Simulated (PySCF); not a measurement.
Atom-mapped SMILES (the numbers label the heavy atoms): `[GeH3:1][O:2][CH:3]1[CH2:4][C:5]2([CH2:6][CH2:7][CH2:8]2)[CH2:9]1`. Hydrogens are named by the atom that carries them. Ha(C4), Ha(C9) are cis to O2 on the ring; Hb(C4), Hb(C9) are trans to O2 on the ring.

Geometry: PBE0-D3(BJ)/def2-SVP; GIAO absolute shieldings from PySCF 2.14, gas phase, non-relativistic, averaged over equivalent atoms.

At PBE0/pcSseg-1 (247 basis functions, 57 s wall time on 1 thread of an Arm Neoverse V1, shared host):
```json
{"atoms": "Ge1", "σ (ppm)": "1421.2"}
{"atoms": "O2", "σ (ppm)": "285.0"}
{"atoms": "C3", "σ (ppm)": "117.1"}
{"atoms": "C4/C9", "σ (ppm)": "134.7"}
{"atoms": "C6", "σ (ppm)": "147.7"}
{"atoms": "C8", "σ (ppm)": "150.4"}
{"atoms": "C5", "σ (ppm)": "154.6"}
{"atoms": "C7", "σ (ppm)": "168.9"}
{"atoms": "H(Ge1)", "σ (ppm)": "26.44"}
{"atoms": "H(C3)", "σ (ppm)": "27.62"}
{"atoms": "Hb(C4)/Hb(C9)", "σ (ppm)": "29.10"}
{"atoms": "H(C8)", "σ (ppm)": "29.26"}
{"atoms": "H(C6)", "σ (ppm)": "29.27"}
{"atoms": "H(C7)", "σ (ppm)": "29.41"}
{"atoms": "Ha(C4)/Ha(C9)", "σ (ppm)": "29.61"}
```

Q: Predict the values at KT2/pcSseg-1 on the same geometry.

A: 
| atoms | σ at KT2/pcSseg-1 | change |
| --- | --- | --- |
| Ge1 | 1420.2 | -1.0 |
| O2 | 265.3 | -19.7 |
| C3 | 112.8 | -4.3 |
| C4/C9 | 130.9 | -3.8 |
| C6 | 143.5 | -4.2 |
| C8 | 146.0 | -4.4 |
| C5 | 148.8 | -5.8 |
| C7 | 165.1 | -3.8 |
| H(Ge1) | 26.24 | -0.20 |
| H(C3) | 27.27 | -0.35 |
| Hb(C4)/Hb(C9) | 28.83 | -0.27 |
| H(C8) | 28.99 | -0.27 |
| H(C6) | 28.99 | -0.28 |
| H(C7) | 29.20 | -0.21 |
| Ha(C4)/Ha(C9) | 29.46 | -0.15 |

The largest change is at O2 (oxygen bonded to C, Ge). Cost: 247 basis functions, 79 s wall time on 1 thread of an Arm Neoverse V1, shared host. The order of the carbon signals is the same at both levels.

Relativistic effects, spin–orbit coupling among them, are left out; they matter for Ge and for the light atoms bonded to it.
